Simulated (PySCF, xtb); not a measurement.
Al2(mu-F)2(Br)4 (Al2Br4F2), SMILES [Br][Al]([F])[Br].[F][Al]([Br])[Br] (of the two monomers; the molecule is their bridged dimer), neutral, multiplicity 1.

Harmonic wavenumbers (cm⁻¹) from GFN2-xTB (xtb 6.7.1) at its own minimum, in rising order: 21, 26, 47, 69, 72, 104, 115, 138, 178, 199, 249, 297, 374, 380, 425, 491, 594, 613.

Task: What does PySCF with B3LYP-D3(BJ)/def2-SVP give at its own minimum? (An estimate is asked for; the answer gives what the named calculation found.)

Result: 22, 34, 62, 84, 99, 112, 174, 175, 199, 251, 302, 443, 464, 524, 554, 558, 579, 637. Paired by order, the mean absolute difference is 51 cm⁻¹ and the zero-point energies are 6.3 and 7.5 kcal/mol.
